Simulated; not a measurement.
Reactions of C3H8GeO (`C[CH2][Ge][O]C`).

Gas-phase electronic energies from the program, PBE0-D4/def2-TZVP geometries. CBS: MP2 limit from def2 TZ/QZ plus the TZ coupled-cluster correction, frozen cores. This one scheme is used for every species. DFT in def2-TZVPP. def2 core potentials past Kr. For Ge, Hf, Mg, Se, Sn outer-core shells are correlated without core-valence functions, which leaves a few kJ/mol of doubt a bond. Scalar relativity is left out up to krypton. One conformer a species, not always the lowest.

| reaction | CCSD/CBS(def2) (kJ/mol) | PBE0-D4 (kJ/mol) | HF/CBS(def2) (kJ/mol) | B2PLYP (kJ/mol) | CCSD(T)/CBS(def2) (kJ/mol) |
| --- | --- | --- | --- | --- | --- |
| `C[CH2][Ge][O]C` + `N[Si]N` → `C[O][Ge][NH2]` + `CC[Si]N` | 18 | 13 | 20 | 15 | 17 |
| `C[CH2][Ge][O]C` + `[NH2][AlH2]` → `CC[NH][AlH2]` + `C[O][GeH]` | 68 | 61 | 51 | 62 | 69 |
| `C[CH2][Ge][O]C` + `C[O][Mg][SH]` → `C[O][Ge][SH]` + `C[CH2][Mg][O]C` | 51 | 41 | 64 | 41 | 47 |
| `C[CH2][Ge][O]C` + `[NH2][Hf]([Cl])([Cl])[Cl]` → `C[CH2][Ge][NH2]` + `C[O][Hf]([Cl])([Cl])[Cl]` | -67 | -65 | -72 | -69 | -67 |
| `C[CH2][Ge][O]C` + `CO[SiH]` → `C[O][Ge][O]C` + `CC[SiH]` | 38 | 34 | 36 | 36 | 38 |
| `C[CH2][Ge][O]C` + `C[O][SnH2][SeH]` → `C[O][SnH2][Se]C` + `C[CH2][Ge][OH]` | -42 | -41 | -26 | -38 | -44 |
| `C[CH2][Ge][O]C` + `[F][Al]([F])[F]` → `C[O][Ge][F]` + `C[CH2][Al]([F])[F]` | 32 | 16 | 23 | 18 | 31 |
| `C[CH2][Ge][O]C` + CH₃SH → `C[O][Ge][S]C` + `CC` | -116 | -127 | -119 | -126 | -119 |
| `C[CH2][Ge][O]C` + H₂Se → `CC[SeH]` + `C[O][GeH]` | 36 | 33 | 24 | 31 | 37 |
| `C[CH2][Ge][O]C` + H₂O → `C[O][Ge][OH]` + `CC` | -114 | -115 | -134 | -128 | -113 |

Largest T1 diagnostic: 0.016, for `C[O][GeH]`.

Wall-clock times of runs on species here (3 to 13 atoms): PBE0-D4/def2-TZVPP single point (29 runs), 0.2 to 13 s each on 2 to 4 threads, plus one NVIDIA H100 GPU for 2 of the runs; PBE0-D4/def2-TZVP vibrational analysis (25 runs), 0.8 s to 7.6 min each on 2 to 4 threads, plus one NVIDIA H100 GPU for one of the runs. They ran on various AMD EPYC, Arm Neoverse and Intel Xeon processors (where recorded). Some hosts and some GPUs were shared with other jobs. The program was a development build.
